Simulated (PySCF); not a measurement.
How the numbers were obtained: shieldings: GIAO PBE0/pcSseg-1, geometry: GFN2-xTB, in PySCF 2.14 (in vacuum, one conformer, no relativistic terms, equivalent nuclei averaged).

Scale: 1H and 13C against TMS (reference shieldings calculated alike). Shifts are as computed. Against solution values, carbons near 30 ppm lie about +3 ppm off and those near 130 ppm about +5 ppm. Of 1309 compounds with measured shifts, 239 miss one by over three times the rms of a fit or turn the order of signals round; such compounds aren't used in these exercises. OH and NH positions are gas-phase values without hydrogen bonding to other molecules.

(1) Order these molecules by the shift of their most shielded carbon, lowest δ first.
A. C[C@@]1(F)CCC=C(F)C1
B. F[C@@H]1[SiH2]C=C[SiH2][C@H]1F
C. CC1=C(F)[SiH2][Si@H]1O
D. F[C@]12CC[C@](F)(C1)C2

(2) Order these molecules by the shift of their most shielded carbon-bound hydrogen, lowest δ first.
A. CC1=C(F)[SiH2][Si@H]1O
B. C[C@@]1(F)CCC=C(F)C1
C. F[C@@H]1[SiH2]C=C[SiH2][C@H]1F

(3) How many 13C and 1H signals does each give (equivalence by symmetry and fast rotation, but not about amide C–N or C=N bonds)? `CC1=C(F)[SiH2][Si@H]1O`, `F[C@@H]1[SiH2]C=C[SiH2][C@H]1F`, `F[C@]12CC[C@](F)(C1)C2`, `C[C@@]1(F)CCC=C(F)C1`

## Answers

(1) C (15.6 ppm, allylic methyl carbon), A (24.1 ppm, allylic sp3 CH2), D (35.6 ppm, sp3 CH2 in a ring), B (88.0 ppm, sp3 CH bonded to F and Si).

(2) B (1.43 ppm, hydrogen on a methyl carbon), A (2.02 ppm, hydrogen on an allylic methyl carbon), C (5.63 ppm, hydrogen on an sp3 CH bonded to F and Si).

(3) CC1=C(F)[SiH2][Si@H]1O: 3 C, 5 H; F[C@@H]1[SiH2]C=C[SiH2][C@H]1F: 2 C, 4 H; F[C@]12CC[C@](F)(C1)C2: 3 C, 3 H; C[C@@]1(F)CCC=C(F)C1: 7 C, 8 H.

Timing: 4 timed runs behind this (PBE0/pcSseg-1 NMR shielding; inputs of 14 to 19 atoms) took 24 to 71 s of wall time each, on one thread of various Arm Neoverse processors. The hosts were shared, so the times are rough.
